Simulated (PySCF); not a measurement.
Species: 3-phenylpropionitrile, C9H9N.
Geometry (PBE0-D3(BJ)/def2-SVP, Å), atoms numbered from 1 in this order:
```
atom  x, y, z in Å
N1    -2.9606    1.5154    0.3710
C2    -2.7088    0.4008    0.1876
C3    -2.3756   -0.9937   -0.0787
C4    -1.2636   -1.1549   -1.1296
C5     0.0602   -0.5988   -0.6782
C6     0.3865    0.7447   -0.8940
C7     1.5951    1.2650   -0.4355
C8     2.4965    0.4489    0.2459
C9     2.1824   -0.8913    0.4670
C10    0.9726   -1.4080    0.0082
H11   -2.0722   -1.4637    0.8705
H12   -3.2938   -1.5040   -0.4121
H13   -1.5834   -0.6707   -2.0649
H14   -1.1635   -2.2297   -1.3439
H15   -0.3181    1.3929   -1.4211
H16    1.8334    2.3164   -0.6121
H17    3.4452    0.8565    0.6026
H18    2.8849   -1.5393    0.9964
H19    0.7337   -2.4618    0.1800
```

Method: TDDFT B3LYP/def2-SVPD, vertical, gas phase, core orbitals frozen in the response in PySCF 2.14.0, density-fitted response routines.

Kohn–Sham orbitals with the atoms that hold most of them (Löwdin shares over 4%, at most four atoms; ? is withheld):

| orbital | ε (eV) | atoms |
| --- | --- | --- |
| HOMO-3 | -9.14 | N1 44%, C2 33%, C3 7%, C4 5% |
| HOMO-2 | -9.06 | N1 40%, C2 30%, C3 9%, H12 5% |
| HOMO-1 | -7.24 | ? |
| HOMO | ? | ? |
| LUMO | -0.71 | C5 18%, C8 18%, C10 15%, C7 14% |
| LUMO+1 | -0.65 | C9 21%, C6 21%, C7 13%, C10 12% |
| LUMO+2 | 0.03 | C3 16%, C2 13%, N1 12%, C4 10% |

Problem. Give the leading atoms of the HOMO.

Solution. C8 (bonded to 2 C and H) 24%; C5 (bonded to 3 C) 22%; C9 (bonded to 2 C and H) 11%; C6 (bonded to 2 C and H) 11%.

Problem. Give the leading atoms of the HOMO-1.

Solution. C7 (bonded to 2 C and H) 21%; C10 (bonded to 2 C and H) 21%; C6 (bonded to 2 C and H) 20%; C9 (bonded to 2 C and H) 19%.

Problem. What is the HOMO energy, and the HOMO–LUMO gap?

Solution. ε(HOMO) = -7.11 eV; the gap is 6.40 eV (0.2352 hartree).

Problem. How does S1 compare with the orbital gap of 6.40 eV?

Solution. S1 is at 5.31 eV (f = 0.0002), 1.09 eV below the gap, made of HOMO→LUMO+1 (44%), HOMO-1→LUMO (40%), HOMO→LUMO (8%). Its leading pair isn't HOMO and LUMO; the energies of that pair differ by 6.47 eV. Without the coupling terms of the response equations the lowest excitation would equal the gap.

Next come S2 at 5.93 eV (f 0.032), HOMO→LUMO (55%), HOMO-1→LUMO+1 (28%), HOMO→LUMO+1 (8%); S3 at 6.38 eV (f 0.033), HOMO→LUMO+2 (92%); S4 at 6.53 eV (f 0.015), HOMO-1→LUMO+2 (87%); S5 at 6.72 eV (f 0.207), HOMO-1→LUMO (30%), HOMO→LUMO+1 (29%), HOMO→LUMO+3 (26%).

One conformer stands for the species.

Time and hardware: the TDDFT B3LYP/def2-SVPD run behind this (19 atoms in its input) needed 4.8 min of wall time on one thread (processor not recorded).
